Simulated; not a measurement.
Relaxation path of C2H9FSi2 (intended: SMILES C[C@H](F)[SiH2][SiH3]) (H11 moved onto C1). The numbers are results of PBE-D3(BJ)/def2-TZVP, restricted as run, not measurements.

```xyz
14

C      1.2629     0.8938    -0.2152
C      0.8712    -0.1251     0.8482
F      1.9968    -0.8089     1.2694
Si    -0.3740    -1.3566     0.1789
Si    -2.3009    -0.3279    -0.2921
H      0.3757     1.4787    -0.5376
H      2.0130     1.5975     0.2033
H      1.7075     0.3839    -1.0965
H      0.4225     0.3995     1.7179
H      0.1597    -1.9880    -1.0370
H      2.0300     0.1612     0.1445
H     -2.8129     0.3240     0.9223
H     -3.2782    -1.3161    -0.7719
H     -2.0733     0.6840    -1.3342
```
Charge 0, spin multiplicity 1.

Energy above the end point at the optimiser's evaluations (trial steps that it rejected included):

```
evaluation | kcal/mol
        1 | ############################## 108.70
        6 | ############# 46.42
       12 |  1.27
       17 |  0.29
       22 |  0.14
       27 |  0.26
       33 |  0.03
       38 |  0.02
       43 |  0.01
       48 |  0.01
       54 |  0.00
       59 |  0.00
```

Distances along the way (Å):

```json
[
 {"evaluation": "1", "H6–H14": "2.70", "C1–C2": "1.52", "Si4–H11": "2.84", "C1–H11": "1.12"},
 {"evaluation": "12", "H6–H14": "2.81", "C1–C2": "3.63", "Si4–H11": "3.79", "C1–H11": "1.10"},
 {"evaluation": "24", "H6–H14": "3.20", "C1–C2": "4.26", "Si4–H11": "3.50", "C1–H11": "1.10"},
 {"evaluation": "35", "H6–H14": "2.77", "C1–C2": "4.61", "Si4–H11": "3.43", "C1–H11": "1.10"},
 {"evaluation": "47", "H6–H14": "2.81", "C1–C2": "4.74", "Si4–H11": "3.30", "C1–H11": "1.10"},
 {"evaluation": "59", "H6–H14": "2.80", "C1–C2": "4.86", "Si4–H11": "3.27", "C1–H11": "1.10"}
]
```

Outcome: it ends as a complex of CH5FSi2 + CH4 (closest contact H6···H14 2.8 Å), SMILES C.F/C=[SiH]/[SiH3]; very flat minimum (lowest mode 2i cm⁻¹; its symmetry is not resolved) (C1). Distances between the pieces and their soft modes are only loosely converged. Another start of this set ends 99.0 kcal/mol lower at this level (C[Si@H](F)C[SiH3]; C1).
